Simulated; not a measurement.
A set of 12 reactions (group exchange), with CCSD(T)/CBS values in kJ/mol:

| reaction | ΔE |
| --- | --- |
| `[BH2][AlH2]` + `FCCl` → `BC(F)Cl` + `[AlH3]` | -38.5 |
| `[SiH3][GeH2][SiH2][GeH2][GeH3]` + GeH₄ → `[GeH3][GeH2][SiH2][GeH2][GeH3]` + SiH₄ | -16.1 |
| `CCCCOC` + `C[CH2][MgH]` → `C[CH2][Mg][CH2]C` + `CCOC` | -10.6 |
| `C[CH]([AlH2])[SiH2]F` + `BC[SiH3]` → `BC([SiH3])[SiH2]F` + `C[CH2][AlH2]` | 9.9 |
| `F[CH]([SiH3])[GeH3]` + `[OH][AlH][OH]` → `[OH][Al]([OH])[SiH3]` + `F[CH2][GeH3]` | -20.6 |
| `[SiH3][O][Sc]([Cl])[Cl]` + CH₄ → `[CH3][Sc]([Cl])[Cl]` + `O[SiH3]` | 227.4 |
| `FC[NH][ZnH]` + `C=CCO` → `O[CH2][ZnH]` + `C=CNCF` | 86.6 |
| `NC#C[O][GeH3]` + `C=CS` → `C=[C](S)[GeH3]` + `NC#CO` | 36.5 |
| `Cl[CH2][AlH][SeH]` + `FC[SiH3]` → `FC([SiH3])CCl` + `[AlH2][SeH]` | 24.3 |
| `NB(Cl)[O][GeH3]` + `[SiH3]Cl` → `Cl[SiH2][GeH3]` + `NB(O)Cl` | 1.7 |
| `O[Si](O)(O)Cl` + `C[SiH2]Cl` → `O[Si](O)(Cl)C[SiH2]Cl` + H₂O | 88.6 |
| `FC[NH][ZnH]` + `C=C1C[SiH2]1` → `C=C1C[SiH]1CF` + `[NH2][ZnH]` | -8.1 |

Isolated molecules relaxed with PBE0-D4/def2-TZVP; ΔE leaves out vibrations. CCSD(T)/CBS adds triple-zeta CCSD(T) − MP2 to the extrapolated MP2 energy (def2 sets, frozen cores). This one scheme is used for every species. DFT in def2-TZVPP. B3LYP here is the variant with VWN-RPA as its local correlation; programs differ in this. For Ge, Mg, Sc, Se outer-core shells are correlated without core-valence functions, which leaves a few kJ/mol of doubt a bond. Scalar relativity is left out up to krypton. One conformer a species, not always the lowest. Close contacts that the SMILES don't draw, and that count in the energies: Cl···B 2.15 Å in `BC(F)Cl`; F···Al 2.07 Å in `C[CH]([AlH2])[SiH2]F`.

**Question.** Give the mean, mean absolute and largest difference (level minus CCSD(T)/CBS, kJ/mol) for: r2SCAN-D4, B3LYP-D4, ωB97X-V, ωB97M-V, B2PLYP, r2SCAN, PBE0, B3LYP, MP2/def2-TZVPP, CCSD(T)/def2-TZVPP, HF/def2-QZVPP, MP2/def2-QZVPP, HF/CBS(def2), CCSD/CBS(def2). (Estimate.)

**Answer.** The calculation gave: 
| level | mean | mean absolute | largest |
| --- | --- | --- | --- |
| r2SCAN-D4 | -0.4 | 5.4 | -12.2 |
| B3LYP-D4 | 0.6 | 3.5 | -12.1 |
| ωB97X-V | 1.7 | 4.1 | 12.2 |
| ωB97M-V | 0.0 | 3.9 | -8.9 |
| B2PLYP | 2.6 | 4.4 | 14.9 |
| r2SCAN | -0.2 | 5.6 | -12.0 |
| PBE0 | -2.4 | 6.2 | -14.5 |
| B3LYP | 1.9 | 5.3 | 21.1 |
| MP2/def2-TZVPP | 1.2 | 3.8 | -9.7 |
| CCSD(T)/def2-TZVPP | 1.7 | 3.1 | 6.5 |
| HF/def2-QZVPP | 11.4 | 14.9 | 37.3 |
| MP2/def2-QZVPP | 0.5 | 2.9 | -9.1 |
| HF/CBS(def2) | 11.5 | 14.9 | 37.5 |
| CCSD/CBS(def2) | 1.1 | 1.8 | 6.8 |

The largest T1 diagnostic in the set is 0.016, for `[NH2][ZnH]` (customary mark 0.02).

CCSD(T)/CBS is a level of theory with its own doubt, and the functionals carry their triple-zeta basis error, so these figures describe this set and don't rank the functionals.

Wall times of runs on species here (3 to 18 atoms): PBE0-D4/def2-TZVPP single point (47 runs), 0.2 to 5.5 s each on 2 to 6 threads, plus one NVIDIA H100 GPU for 5 of the runs; B97M-V/def2-TZVPP single point (38 runs), 0.55 to 16 s each on 2 to 6 threads, plus one NVIDIA H100 GPU for 4 of the runs; PBE0-D4/def2-TZVP relaxation (46 runs), 0.8 to 60 s each on 2 to 6 threads, plus one NVIDIA H100 GPU for 5 of the runs; PBE0-D4/def2-TZVP vibrational analysis (35 runs), 0.8 s to 5.2 min each on 2 to 4 threads, plus one NVIDIA H100 GPU for one of the runs. They ran on various AMD EPYC, Arm Neoverse and Intel Xeon processors (where recorded). Some hosts and some GPUs were shared, and the program was a development build.
